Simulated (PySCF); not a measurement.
# Electron correlation in Po (polonium, neutral)

[Xe] 4f14 5d10 6s1 6p4 7s1, high-spin 5P determinant (an excited configuration). Calculation: PySCF 2.14, in aug-cc-pwCVTZ-DK3 with one added diffuse shell each of s, d, f type (12s10p9d6f1g, 138 functions); the spin-free X2C one-electron Hamiltonian (Gaussian nucleus). Frozen: [Xe] 4f14 5d10; 6 electrons correlated.

MP2 pair energies summed by pair of shells (mhartree):

```
 pair  energy  share (%)
6p-6p  -50.18       64.7
6p-7s  -18.63       24.0
6s-6p   -8.54       11.0
6s-7s   -0.22        0.3
```

Total MP2 correlation energy: -77.56 mhartree.

Same-spin part -22.01 and opposite-spin part -55.55 mhartree; SCS-MP2 scales them by 1/3 and 6/5 to -74.00 mhartree.

Spin-orbit coupling is strong in this species, so the high-spin LS determinant is a model state.
